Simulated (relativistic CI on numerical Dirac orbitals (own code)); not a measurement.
One change at a time: Rg⁹¹⁺

Base calculation: Dirac-Coulomb-Breit CI, orbitals from a KLI potential per configuration, model QED (radiative potential, 1s self-energy scaled to tabulated hydrogen-like ionisation energies up to Z = 110 and extrapolated), unscaled Slater integrals.

CI space (outside the closed core [Ne]): 3s2 3p6 3d2, 3s2 3p5 3d3, 3s 3p6 3d3, 3s2 3p6 3d 4s, 3s2 3p6 3d 4p, 3s2 3p6 3d 4d, 3s2 3p5 3d2 4s, 3s2 3p6 3d 4f, 3s2 3p6 4s2, 3s2 3p5 3d2 4p, 3s2 3p6 4s 4p, 3p6 3d4, 3p5 3d5, 3p5 3d4 4s. Double excitations out of closed p, d and f shells are left out; levels of such configurations are missing from the list, as are those of other unlisted configurations, and high levels can miss mixing partners. These lack a partner that the ground configuration has and come out too high: 3s2 3p5 3d2 4p.

The lowest level and the first level of each name with at least 55 % of one term (blank where a level has no safe partner in the second run):

| Level | Base (eV) | Shift (eV) |
| --- | --- | --- |
| 3s2 3p6 3d2 3F_2 | 0.00 | 0.00 |
| 3s2 3p6 3d2 3P_0 | 44.20 | -4.17 |
| 3s2 3p6 3d2 3F_3 | 489.95 | +8.68 |
| 3s2 3p6 3d2 1G_4 | 512.13 | +11.88 |
| 3s2 3p6 3d2 3P_1 | 518.69 | +4.59 |
| 3s2 3p6 3d2 3F_4 | 992.88 | +18.01 |
| 3s2 3p6 3d2 1S_0 | 1051.43 | +10.69 |
| 3s2 3p5 3d3 3I°_7 | 1457.36 | +31.24 |

At this charge energies of transitions that change n are usually good to better than 1 %, and those within a shell (Δn = 0) to a few per cent.

Problem. One thing was changed in a second run, which moved the levels as shown. Which?
A. Breit term removed
B. QED terms removed
C. configuration mixing switched off

Solution. A. Breit term removed. The Breit term mainly narrows fine-structure intervals, so removing it widens them.

LS names give the leading component of a level, which can be under half, so a name can repeat, a term be missing and a line seem to break the LS rules.

Time and hardware: of two timed runs behind this, the shorter needed 0.85 s of wall time and the longer 1.5 s, on one thread of Arm Neoverse N1. The hosts were shared with other jobs, which can slow a run.
